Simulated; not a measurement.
Reactions of `CNC(N)O`.

Calculated with an electronic-structure code (gas phase, PBE0-D4/def2-TZVP geometries, no zero-point term in ΔE). CCSD(T)/CBS is the MP2 limit (def2-TZVPP, def2-QZVPP) plus CCSD(T) − MP2 in def2-TZVPP, frozen cores. This one scheme is used for every species. DFT in def2-TZVPP. B3LYP here is the variant with VWN-RPA as its local correlation; programs differ in this. For Ga outer-core shells are correlated without core-valence functions, which leaves a few kJ/mol of doubt a bond. Scalar relativity is left out up to krypton. One conformer a species, not always the lowest.

```tsv
reaction	PBE0-D4 (kJ/mol)	B2PLYP (kJ/mol)	B3LYP-D4 (kJ/mol)	CCSD(T)/CBS(def2) (kJ/mol)
`CNC(N)O` + `[OH][GaH][SH]` → `C[O][GaH][SH]` + `NC(N)O`	34	32	29	36
`CNC(N)O` + H₂O → `NC(O)O` + CH₃NH₂	6	3	5	12
`CNC(N)O` + H₂O → `CNC(O)O` + NH₃	0	-1	-2	4
`CNC(N)O` + `BNC` → `BN(C)C` + `NC(N)O`	-1	-2	-1	-3
`CNC(N)O` + `BF` → `NC(O)BF` + CH₃NH₂	-17	-15	-16	-12
```

Largest T1 diagnostic: 0.014, for `C[O][GaH][SH]`.

Wall-clock times of runs on species here: CCSD(T)/def2-TZVPP single point (13 runs), 0.3 s to 3.8 min each. They ran on 2 to 4 threads of various AMD EPYC, Arm Neoverse and Intel Xeon processors (where recorded). Some shared hosts; development build.
